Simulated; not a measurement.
`F[SiH](F)[Si](Cl)(Cl)Cl` → `F[SiH](F)Cl` + `Cl[Si]Cl` at 500 K and 1 bar (silylene loss).

Computed with an electronic-structure code on PBE0-D4/def2-TZVP structures; ΔE is electronic, products minus reactants. CBS: MP2 limit from def2 TZ/QZ plus the TZ coupled-cluster correction, frozen cores. This one scheme is used for every species. One conformer a species, not always the lowest.

```json
{"species": "`F[SiH](F)[Si](Cl)(Cl)Cl`", "CCSD(T)/CBS energy (Eh)": "-2157.97114", "H − E (kJ/mol)": "112.8", "S (J/(mol·K))": "504.7"}
{"species": "`F[SiH](F)Cl`", "CCSD(T)/CBS energy (Eh)": "-949.23245", "H − E (kJ/mol)": "73.7", "S (J/(mol·K))": "338.6"}
{"species": "`Cl[Si]Cl`", "CCSD(T)/CBS energy (Eh)": "-1208.69388", "H − E (kJ/mol)": "30.7", "S (J/(mol·K))": "309.5"}
```

H − E and S are ideal-gas, rigid-rotor, harmonic terms from PBE0-D4/def2-TZVP, for one conformer and one mirror image of each species. 1 Eh = 2625.50 kJ/mol, R = 8.31446 J/(mol·K).

By hand: ΔE, ΔH, ΔS and ΔG.

ΔE = (-949.23245) + (-1208.69388) − (-2157.97114) = 0.04481 Eh = 117.6 kJ/mol. Δ(H − E) = 73.7 + 30.7 − 112.8 = -8.4, so ΔH = 109.2 kJ/mol. ΔS = 338.6 + 309.5 − 504.7 = 143.4 J/(mol·K). ΔG = 109.2 − 500 × (143.4)/1000 = 37.5 kJ/mol.

By hand: the equilibrium constant, and the temperature at which ΔG would vanish if ΔH and ΔS stayed fixed.

log₁₀ K = −ΔG/(RT ln 10) = -3.9. ΔG = 0 at ΔH/ΔS = 762 K.

The number of gas molecules changes by +1, which sets the sign of ΔS. A doubt of 5 kJ/mol in ΔE shifts log₁₀ K by 0.5 here. Other conformers and mirror images would add mixing entropy, several J/(mol·K) or more a flexible species. Modes under 60 cm⁻¹, often nearly free rotors, make the harmonic entropy too high. These are equilibria of isolated gas molecules and say nothing of rates. Largest T1 diagnostic: 0.013 (customary marks: 0.02 for closed shells, 0.045 for open ones).

Wall times of runs on species here (3 to 8 atoms): PBE0-D4/def2-TZVP relaxation (3 runs), 8 to 26 s each on 2 threads, plus one NVIDIA H100 GPU for one of the runs; PBE0-D4/def2-TZVP vibrational analysis (3 runs), 7.5 s to 2.8 min each on 2 threads, plus one NVIDIA H100 GPU for one of the runs. The processor was AMD EPYC 7R13 (where recorded). Some hosts and some GPUs were shared, and the program was a development build.
